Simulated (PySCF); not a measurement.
# What settings do to a single point of [Ac(H2O)]3+

The sound run of [Ac(H2O)]3+ (singlet) uses PySCF 2.14.0, RKS r2SCAN, Ac Stuttgart RSC 1997 with ECP60, O def2-SVP, H def2-SVP; non-relativistic Hamiltonian with scalar-relativistic core potentials where named; density fitting; no spin-orbit coupling, grid (50, 194), threshold 1e-8 Eh and 55 cycles, at the relaxed geometry:

```xyz
4

Ac    0.0000    0.0000   -0.0668
O     0.0000    0.0000    2.3445
H     0.7737    0.0000    2.9728
H    -0.7737    0.0000    2.9728
```

There Ac1 has a Mulliken charge of 2.61 e and the dipole about the centre of mass is 3.52 D. Each run below changes one thing and starts from free metal ions and neutral atoms unless it says otherwise; with 55 cycles, smearing, a level shift and second-order steps follow where DIIS fails, and their cycles count. Energy shifts count from the sound run. On f atoms grids over 110 angular points are at least (60, 302).

```json
{"change": "start from a density of up to 30 smeared cycles (not counted)", "outcome": "converged", "cycles": "6", "energy shift (eV)": "0.0000", "largest force component (eV/Å)": "0.00", "charge on Ac1 (e)": "2.61", "dipole about the centre of mass (D)": "3.52"}
{"change": "all coordinates × 1.12", "outcome": "converged", "cycles": "11", "energy shift (eV)": "0.83", "largest force component (eV/Å)": "2.93", "charge on Ac1 (e)": "2.64", "dipole about the centre of mass (D)": "3.44"}
{"change": "threshold 1e-06", "outcome": "converged", "cycles": "9", "energy shift (eV)": "0.0000", "largest force component (eV/Å)": "0.00", "charge on Ac1 (e)": "2.61", "dipole about the centre of mass (D)": "3.52"}
{"change": "spin (2S) set to 1, limit 61 cycles", "outcome": "refused", "cycles": "–", "energy shift (eV)": "–", "largest force component (eV/Å)": "–", "charge on Ac1 (e)": "–", "dipole about the centre of mass (D)": "–"}
{"change": "O2 put 0.8 Å from Ac1, limit 97 cycles", "outcome": "converged", "cycles": "10", "energy shift (eV)": "267.65", "largest force component (eV/Å)": "1218.95", "charge on Ac1 (e)": "2.71", "dipole about the centre of mass (D)": "5.38"}
```

Q: How does the run with this change end: grid (40, 110)?

A: outcome converged, cycles 11, energy shift (eV) -0.26, largest force component (eV/Å) 0.02, charge on Ac1 (e) 2.61, dipole about the centre of mass (D) 3.52.

Unsound on purpose, so not properties of the compound: O2 put 0.8 Å from Ac1, limit 97 cycles.

Forces carry noise of the integration grid, about 0.01 to 0.03 eV/Å.

No frequency check is given that shows the relaxed geometry to be a minimum.

Timing: 6 of the runs behind this (PySCF; inputs of 4 atoms) needed 4.5 to 26 s of wall time each (median 5.7 s), on 2 threads of AMD EPYC 9R45 (Zen 5). The hosts were shared with other jobs.
